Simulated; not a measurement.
Results of a calculation; reference values are marked as such.
Bk, configuration [Rn] 5f8.5 7s1.5 7p1 (fractional occupations, a model configuration). Code: a radial shooting solver on a logarithmic mesh with Libxc functionals. Model: Dirac Kohn-Sham, PBEsol, spin-unpolarised, spherical densities, finite nucleus; open shells fill j = l - 1/2 first; Fermi nuclear charge, rms radius 5.82 fm (estimated from 0.836 A^(1/3) + 0.57 fm).

Normalised radial functions P(r) = r R(r) (large component), r in bohr:

r           6p1/2    5f5/2
0.001012   0.0150   0.0000
0.001661   0.0233   0.0000
0.00275    0.0375   0.0000
0.004552   0.0613   0.0000
0.007535   0.0992   0.0001
0.01237    0.1494   0.0005
0.02048    0.1871   0.0025
0.0339     0.1335   0.0128
0.05612   -0.0855   0.0560
0.0929    -0.2567   0.1892
0.1526     0.0776   0.4216
0.2525     0.3242   0.4685
0.418     -0.3940  -0.1158
0.692     -0.1356  -0.8735
1.136      0.9075  -0.8968
1.881      0.6829  -0.4613
3.114      0.1359  -0.1404
5.154      0.0061  -0.0244
8.464      0.0000  -0.0017
14.01      0.0000  0.0000

6p1/2: eigenvalue -36.234 eV, 4 radial nodes at r = 0.0477, 0.142, 0.328, 0.733 bohr, <r> = 1.48 bohr, 90 % of the charge inside 2.14 bohr. 5f5/2: eigenvalue -7.628 eV, 1 radial node at r = 0.390 bohr, <r> = 1.20 bohr, 90 % of the charge inside 1.93 bohr.

Timing: the run behind this took 0.2 s (wall time) on one thread of Arm Neoverse V2. The host was shared, so the time is rough.
